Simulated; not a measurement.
Results of a calculation; reference values are marked as such.
Task: Db13+, configuration [Rn] 5f6 (the NIST ground configuration). Level of theory: Dirac Kohn-Sham, LB94 model potential, spin-unpolarised, spherical densities, finite nucleus; open shells fill j = l - 1/2 first; Fermi nuclear charge, rms radius 5.96 fm (estimated from 0.836 A^(1/3) + 0.57 fm) (a radial shooting solver on a logarithmic mesh with Libxc functionals).

Spin-orbit splittings of the eigenvalues, e(l+1/2) - e(l-1/2), with zeta = 2 splitting/(2l+1) and mean radii in bohr:

shell  occ.  splitting (eV)  zeta (eV)  <r> j=l-1/2  <r> j=l+1/2
2p        6            7624       5083      0.03583      0.04802
3p        6            1815       1210       0.1109       0.1326
3d       10               ?          ?       0.1134       0.1195
4p        6           502.1      334.7       0.2527       0.2932
4d       10           86.41      34.56       0.2855       0.2967
4f       14           24.86      7.102       0.2769       0.2821
5p        6           141.3      94.23       0.5213       0.6006
5d       10           21.44      8.577       0.6382       0.6616
5f        6           4.596      1.313       0.7587       0.7714
6p        6           37.43      24.95        1.050        1.195

Estimate the 3d splitting.

Result: 333.9 eV (zeta = 133.6 eV).

Run time: the calculation behind this needed 0.23 s on one thread (processor not recorded).
